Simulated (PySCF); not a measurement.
A geometry optimisation, step by step.

C₄H₇NSi.
SMILES with atom numbers: `[CH2:1]=[N:2][SiH2:3][C:4]#[C:5][CH3:6]` (hydrogens: H7, H8 on C1; H9, H10 on Si3; H11, H12, H13 on C6)

Computed by this run: PySCF 2.14.0, PBE0-D3(BJ)/def2-SVP geometry optimisation, gas phase; density fitting, grid level 1; the optimiser is geomeTRIC in internal coordinates, started from a GFN2-xTB structure with every atom displaced at random (about 0.01 Å). The frame can shift and turn from step to step; on so coarse a grid that alone can change the energy by a few meV, and forces under 0.02 eV/Å are noise.

Step 0: E = -13610.8952 eV, largest atomic force 6.025 eV/Å
```
atom  x, y, z in Å  |  force x, y, z in eV/Å
C1     -2.519   -0.568   -0.856   -0.766   0.706   0.201
N2     -2.526    0.330    0.020   -0.256  -0.105  -0.061
Si3    -1.275    1.056    0.945    1.486  -0.545   0.049
C4      0.485    0.431    0.613   -5.521   2.112   1.165
C5      1.535   -0.030    0.342    3.936  -1.426  -0.835
C6      2.850   -0.541    0.054   -0.164  -0.225   0.218
H7     -1.647   -1.069   -1.241    0.978  -0.555  -0.278
H8     -3.474   -0.826   -1.312   -0.432  -0.427  -0.362
H9     -1.342    2.481    0.619    0.041   0.507   0.046
H10    -1.633    0.750    2.344    0.046   0.112   0.284
H11     3.319   -0.906    0.980    0.108  -0.098  -0.072
H12     3.480    0.238   -0.373    0.277   0.207  -0.190
H13     2.753   -1.363   -0.659    0.267  -0.263  -0.165
```

Step 1: E = -13611.1288 eV, largest atomic force 0.478 eV/Å
```
atom  x, y, z in Å  |  force x, y, z in eV/Å
C1     -2.469   -0.526   -0.825    0.246   0.030  -0.039
N2     -2.540    0.370    0.057   -0.181   0.045   0.055
Si3    -1.269    1.108    1.004    0.295  -0.284  -0.246
C4      0.394    0.422    0.583    0.051   0.028   0.059
C5      1.482   -0.060    0.299   -0.392   0.196   0.108
C6      2.786   -0.605   -0.013    0.058   0.004  -0.032
H7     -1.523   -1.011   -1.167   -0.111   0.084   0.105
H8     -3.387   -0.874   -1.331   -0.055  -0.065  -0.040
H9     -1.305    2.569    0.722    0.012   0.002   0.033
H10    -1.578    0.840    2.435    0.011   0.033   0.010
H11     3.274   -0.985    0.897    0.031  -0.018  -0.016
H12     3.434    0.169   -0.454    0.012  -0.039   0.006
H13     2.706   -1.435   -0.733    0.022  -0.015  -0.003
```

Step 2: E = -13611.1366 eV, largest atomic force 0.360 eV/Å
```
atom  x, y, z in Å  |  force x, y, z in eV/Å
C1     -2.452   -0.519   -0.824    0.336  -0.087   0.061
N2     -2.551    0.375    0.056   -0.335   0.122   0.052
Si3    -1.272    1.103    0.999    0.058  -0.047  -0.052
C4      0.381    0.429    0.589    0.051  -0.014   0.014
C5      1.466   -0.053    0.303   -0.005   0.012  -0.003
C6      2.768   -0.607   -0.021   -0.011   0.012   0.003
H7     -1.477   -0.974   -1.111   -0.080  -0.068  -0.113
H8     -3.344   -0.909   -1.351    0.001   0.046   0.011
H9     -1.303    2.566    0.727   -0.001   0.015   0.017
H10    -1.579    0.841    2.432   -0.004   0.017   0.013
H11     3.264   -0.995    0.883   -0.001  -0.006  -0.002
H12     3.422    0.160   -0.463   -0.001  -0.003  -0.003
H13     2.681   -1.435   -0.742   -0.007   0.000   0.002
```

Step 3: E = -13611.1401 eV, largest atomic force 0.276 eV/Å
```
atom  x, y, z in Å  |  force x, y, z in eV/Å
C1     -2.423   -0.520   -0.817   -0.194  -0.123  -0.108
N2     -2.558    0.375    0.058   -0.040   0.022   0.004
Si3    -1.275    1.102    0.998   -0.049   0.128   0.120
C4      0.375    0.437    0.598    0.021  -0.022  -0.006
C5      1.457   -0.044    0.309    0.242  -0.109  -0.078
C6      2.755   -0.607   -0.024   -0.046   0.010   0.024
H7     -1.460   -0.983   -1.117    0.109   0.034   0.034
H8     -3.312   -0.910   -1.350    0.026   0.009  -0.002
H9     -1.304    2.566    0.732   -0.010   0.015  -0.001
H10    -1.580    0.849    2.434   -0.011   0.003   0.010
H11     3.258   -1.000    0.873   -0.020   0.004   0.007
H12     3.414    0.154   -0.472   -0.009   0.021  -0.009
H13     2.658   -1.434   -0.745   -0.020   0.009   0.004
```

Step 4: E = -13611.1429 eV, largest atomic force 0.066 eV/Å
```
atom  x, y, z in Å  |  force x, y, z in eV/Å
C1     -2.420   -0.524   -0.814   -0.001   0.006  -0.066
N2     -2.562    0.373    0.061   -0.061  -0.010  -0.001
Si3    -1.280    1.105    1.002    0.036   0.031   0.042
C4      0.377    0.435    0.598   -0.036   0.006   0.011
C5      1.459   -0.047    0.307    0.048  -0.021  -0.024
C6      2.754   -0.610   -0.028   -0.001   0.000   0.007
H7     -1.444   -0.967   -1.106    0.019  -0.012   0.015
H8     -3.300   -0.918   -1.359    0.004  -0.004   0.023
H9     -1.312    2.570    0.733    0.000  -0.003  -0.002
H10    -1.586    0.854    2.438    0.002   0.002  -0.003
H11     3.257   -1.002    0.869   -0.004   0.000   0.001
H12     3.410    0.151   -0.479   -0.002   0.003  -0.004
H13     2.652   -1.437   -0.747   -0.003   0.001  -0.001
```

Step 5: E = -13611.1434 eV, largest atomic force 0.045 eV/Å
```
atom  x, y, z in Å  |  force x, y, z in eV/Å
C1     -2.408   -0.522   -0.815    0.021  -0.026   0.031
N2     -2.563    0.374    0.059   -0.028  -0.005  -0.017
Si3    -1.283    1.109    1.006    0.032   0.008   0.004
C4      0.374    0.437    0.600   -0.013   0.002   0.010
C5      1.455   -0.047    0.305   -0.024   0.010  -0.003
C6      2.747   -0.612   -0.033    0.009  -0.003  -0.001
H7     -1.425   -0.961   -1.094   -0.004   0.009  -0.009
H8     -3.281   -0.930   -1.359   -0.001   0.013  -0.008
H9     -1.316    2.574    0.737    0.002  -0.004  -0.001
H10    -1.591    0.858    2.442    0.001  -0.001  -0.004
H11     3.250   -1.007    0.863    0.001   0.000  -0.001
H12     3.404    0.148   -0.484    0.000  -0.002  -0.001
H13     2.641   -1.438   -0.753    0.003  -0.001  -0.001
```

Step 6: E = -13611.1436 eV, largest atomic force under 0.02 eV/Å
```
atom  x, y, z in Å  |  force x, y, z in eV/Å
C1     -2.398   -0.524   -0.812    0.014   0.008   0.007
N2     -2.564    0.372    0.061   -0.005  -0.007  -0.007
Si3    -1.285    1.111    1.009    0.002   0.005   0.004
C4      0.371    0.439    0.602    0.009  -0.003   0.005
C5      1.450   -0.046    0.305   -0.017   0.005  -0.003
C6      2.741   -0.613   -0.036    0.004  -0.002   0.000
H7     -1.411   -0.956   -1.086   -0.006  -0.003  -0.003
H8     -3.265   -0.934   -1.363   -0.003  -0.001   0.001
H9     -1.318    2.575    0.739    0.000  -0.001  -0.002
H10    -1.592    0.861    2.444    0.000  -0.001   0.000
H11     3.247   -1.008    0.859    0.001   0.001   0.000
H12     3.398    0.146   -0.490    0.000  -0.001   0.000
H13     2.632   -1.440   -0.756    0.002   0.000  -0.001
```

Problem. Summarise the path.

Solution. The energy falls by 23.97 kJ/mol from step 0 to step 6; nine tenths of that is first reached at step 1. It falls at every step. The largest force goes from 6.025 to under 0.02 eV/Å. Among the bonds Si3–C4 changes most, from 1.897 to 1.833 Å; the atoms move by 0.158 Å rms after alignment.

Problem. Follow the three bonds and two angles with the largest change from start to end.

Solution. 
```
step  E above end (kJ/mol)  largest force (eV/Å)  Si3–C4 (Å)  C4≡C5 (Å)  N2–Si3 (Å)  C1–N2–Si3 (°)  H9–Si3–H10 (°)
   0                 23.97                 6.025       1.897      1.178       1.716          132.5           113.7
   1                  1.43                 0.478       1.847      1.223       1.748          129.7           110.7
   2                  0.68                 0.360       1.832      1.221       1.748          128.0           110.2
   3                  0.34                 0.276       1.824      1.219       1.748          126.2           109.6
   4                  0.07                 0.066       1.832      1.220       1.751          126.0           109.6
   5                  0.02                 0.045       1.834      1.220       1.754          125.6           109.6
   6                  0.00            under 0.02       1.833      1.220       1.755          125.2           109.6
```

What follows is the cost of the whole optimisation. The run took 36 s of wall time on Arm Neoverse V2, one thread, shared host with 192 logical CPUs at a one-minute load of 76, and the process peaked at 0.50 GiB of memory.
